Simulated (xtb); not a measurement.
xtb input (GFN1-xTB):

```bash
xtb mol.xyz --gfn 1 --sp --chrg 1 --uhf 1
```
mol.xyz:
```
2

K     -0.00000000    -0.00000000    -0.96563690
F      0.00000000     0.00000000     2.03856679
```

End of the output:

```
         :::::::::::::::::::::::::::::::::::::::::::::::::::::
         ::                     SUMMARY                     ::
         :::::::::::::::::::::::::::::::::::::::::::::::::::::
         :: total energy              -4.925486981954 Eh    ::
         :: gradient norm              0.003651230048 Eh/a0 ::
         :: HOMO-LUMO gap             11.026813695890 eV    ::
         ::.................................................::
         :: SCC energy                -4.925366717185 Eh    ::
         :: -> electrostatic           0.081428535892 Eh    ::
         :: repulsion energy           0.000002051949 Eh    ::
         :: dispersion energy         -0.000122316719 Eh    ::
         :: halogen bond corr.         0.000000000000 Eh    ::
         :: add. restraining           0.000000000000 Eh    ::
         :: total charge               1.000000000000 e     ::
         :::::::::::::::::::::::::::::::::::::::::::::::::::::

           -------------------------------------------------
          |                Property Printout                |
           -------------------------------------------------

    * Orbital Energies and Occupations

         #    Occupation            Energy/Eh            Energy/eV
      -------------------------------------------------------------
         1        2.0000           -1.0800121             -29.3886
         2        1.6991           -0.7938488             -21.6017
         3        1.6505           -0.7936381             -21.5960
         4        1.6505           -0.7936381             -21.5960 (HOMO)
         5                         -0.3884102             -10.5692 (LUMO)
         6                         -0.2765674              -7.5258
         7                         -0.2765674              -7.5258
         8                         -0.2242807              -6.1030
      -------------------------------------------------------------
                  HL-Gap            0.4052279 Eh           11.0268 eV
             Fermi-level           -0.6920361 Eh          -18.8313 eV

  Mulliken/CM5 charges         n(s)   n(p)   n(d)
     1K     0.95674  0.98467   0.008  0.036  0.000
     2F     0.04326  0.01533   1.966  4.991  0.000

Wiberg/Mayer (AO) data.
largest (>0.10) Wiberg bond orders for each atom

 ---------------------------------------------------------------------------
     #   Z sym  total        # sym  WBO       # sym  WBO       # sym  WBO
 ---------------------------------------------------------------------------
     1  19 K    0.083
     2   9 F    0.083
 ---------------------------------------------------------------------------

 dipole moment from electron density (au)
     X       Y       Z
   0.0000  -0.0000  -1.7646  total (Debye):    4.485

           -------------------------------------------------
          | TOTAL ENERGY               -4.925486981954 Eh   |
          | GRADIENT NORM               0.003651230048 Eh/α |
          | HOMO-LUMO GAP              11.026813695890 eV   |
           -------------------------------------------------

------------------------------------------------------------------------
Note: The following floating-point exceptions are signalling: IEEE_DENORMAL
normal termination of xtb
------------------------------------------------------------------------
 total:
 SCF:
```
